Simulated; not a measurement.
`[OH][GaH][SiH2]F` + `C[SiH2]O` → `C[SiH2]O[SiH2]F` + `[OH][GaH2]`  (cleavage of the Si–Ga bond)

Calculated with an electronic-structure code (gas phase, PBE0-D4/def2-TZVP geometries, no zero-point term in ΔE). CCSD(T)/CBS is the MP2 limit (def2-TZVPP, def2-QZVPP) plus CCSD(T) − MP2 in def2-TZVPP, frozen cores. This one scheme is used for every species. DFT in def2-TZVPP. HSE06 is defined as in plane-wave codes. For Ga outer-core shells are correlated without core-valence functions, which leaves a few kJ/mol of doubt a bond. Scalar relativity is left out up to krypton. Each species was taken in one conformer, which may not be the lowest.

Question: Is it downhill or uphill in electronic energy at CCSD(T)/CBS, and by how much? (Best estimate.)

Answer: the program gave: Downhill: ΔE = -127.5 kJ/mol.

Question: What do these levels give: r2SCAN0-D4, HSE06-D4, CAM-B3LYP-D4, ωB97M-V, PBE, r2SCAN, HSE06, LC-ωPBE, HF/def2-SVP, MP2/def2-SVP, CCSD(T)/def2-SVP, MP2/CBS(def2)? (An estimate is asked.)

Answer: Computed: r2SCAN0-D4 -128.7, HSE06-D4 -112.9, CAM-B3LYP-D4 -134.8, ωB97M-V -129.7, PBE -100.0, r2SCAN -122.7, HSE06 -111.2, LC-ωPBE -122.0, HF/def2-SVP -145.7, MP2/def2-SVP -135.1, CCSD(T)/def2-SVP -128.3, MP2/CBS(def2) -133.8 kJ/mol.

Question: What do rigid-rotor, harmonic-oscillator terms from PBE0-D4/def2-TZVP frequencies (298.15 K, 1 bar) make of the CCSD(T)/CBS value? (An estimate is asked.)

Answer: the program gave: ΔZPE = -5.0 kJ/mol, ΔH = -133.4 kJ/mol, ΔS = 1 J/(mol·K), ΔG = -133.9 kJ/mol. Modes under 50 cm⁻¹ make the entropy rough.

Largest T1 diagnostic among the species: 0.015.

In def2-TZVPP, CCSD(T) changes the Hartree–Fock value by +23.8 kJ/mol (the triples alone add +3.1 kJ/mol) and MP2 by +17.5 kJ/mol. From r2SCAN to r2SCAN0 (25 % exact exchange), in def2-TZVPP and without D4, ΔE moves by −5.1 kJ/mol.

Wall-clock times of runs on species here (5 to 12 atoms): LC-wPBE/def2-TZVPP single point (3 runs), 1.6 to 3.3 s each; B3LYP-D4/def2-TZVPP single point (4 runs), 2.7 to 9 s each; B97M-V/def2-TZVPP single point (4 runs), 4.7 to 19 s each; PBE0-D4/def2-TZVP vibrational analysis (4 runs), 75 s to 4.7 min each. They ran on 2 to 4 threads of Arm Neoverse N1 or Arm Neoverse V2 (where recorded). Some hosts were shared, and the program was a development build.
